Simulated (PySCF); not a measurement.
Correlation energy of Po(2+) (polonium, charge +2)

[Xe] 4f14 5d10 6s2 6p2, high-spin 3P determinant. All numbers are calculated (PySCF 2.14, scalar relativity through the core potential, in def2-TZVPPD with the def2 core potential (60 electrons)). Frozen: nothing; 22 electrons correlated.

MP2 pair energies summed by pair of shells (mhartree):

| pair | energy | share (%) |
| --- | --- | --- |
| 5d-5d | -235.25 | 49.1 |
| 5d-6s | -78.17 | 16.3 |
| 5p-5d | -44.23 | 9.2 |
| 5d-6p | -41.15 | 8.6 |
| 6s-6p | -24.15 | 5.0 |
| 5p-5p | -15.91 | 3.3 |
| 6s-6s | -11.05 | 2.3 |
| 5s-5d | -8.34 | 1.7 |
| 5p-6s | -7.21 | 1.5 |
| 5s-5p | -4.97 | 1.0 |
| 6p-6p | -3.87 | 0.8 |
| 5p-6p | -3.17 | 0.7 |
| 5s-5s | -1.14 | 0.2 |
| 5s-6s | -0.48 | 0.1 |
| 5s-6p | -0.22 | 0.0 |

Total MP2 correlation energy: -479.29 mhartree.

Same-spin part -176.66 and opposite-spin part -302.63 mhartree; SCS-MP2 scales them by 1/3 and 6/5 to -422.05 mhartree.

The basis has no tight functions for the innermost shells, so their pair energies are far from complete.

This basis was not built for core-valence correlation, so the inner-shell part is incomplete.

Spin-orbit coupling is strong in this species, so the high-spin LS determinant is a model state.
